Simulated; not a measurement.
C₃H₁₀BNSi (`BN([SiH3])CC=C`). Total charge 0; spin multiplicity 1.

```xyz
16

B    -1.037   -2.040   -0.353
N    -0.340   -0.833   -0.438
Si   -0.764    0.393   -1.624
C     0.752   -0.509    0.485
C     0.434    0.676    1.339
C     1.154    1.788    1.367
H    -1.929   -2.256   -1.122
H    -0.730   -2.838    0.489
H     0.496    0.990   -2.141
H    -1.585    1.478   -1.029
H    -1.518   -0.260   -2.717
H     0.927   -1.388    1.112
H     1.671   -0.314   -0.078
H    -0.459    0.589    1.954
H     0.887    2.623    2.005
H     2.041    1.901    0.752
```

(1) List the harmonic frequencies (cm⁻¹, unscaled) at PBE0-D4/def2-TZVP. (An estimate is asked.)

(2) Is this a minimum?

(3) Give the ideal-gas thermochemistry at 298.15 K and 1 bar (rigid rotor, harmonic oscillator; point group C1, symmetry number 1).

(4) And at 400, 500, 600, 800 and 1000 K?

(5) Rotational constants (cm⁻¹)?

Results:

(1) The calculation gave: 65, 84, 128, 189, 267, 333, 383, 432, 516, 627, 691, 706, 724, 910, 933, 941, 951, 959, 971, 986, 1005, 1037, 1110, 1182, 1211, 1279, 1315, 1360, 1423, 1452, 1481, 1726, 2220, 2230, 2261, 2559, 2643, 3038, 3089, 3149, 3160, 3241.

(2) Yes, all 42 modes are real.

(3) Zero-point energy 328.8 kJ/mol; H(298) − E = 353.0 kJ/mol; entropy 370.4 J/(mol·K), of which translation 166.2, rotation 115.6, vibration 88.7; G(298) − E = 242.6 kJ/mol. Modes under 100 cm⁻¹ are hindered rotations or soft bends, so the harmonic entropy is rough.

(4) 
```tsv
T (K)	H − E (kJ/mol)	S (J/mol/K)	G − E (kJ/mol)
400	368.4	414.6	202.6
500	386.8	455.5	159.1
600	407.9	494.0	111.6
800	456.7	563.8	5.6
1000	511.9	625.3	-113.4
```

(5) 0.1399, 0.06769, 0.04995.

Wall times of runs on this molecule (16 atoms): PBE0-D4/def2-TZVP relaxation, 28 s; PBE0-D4/def2-TZVP vibrational analysis, 2.8 min. They ran on 4 threads of AMD EPYC 9R45. The hosts were shared with other jobs. The program was a development build.
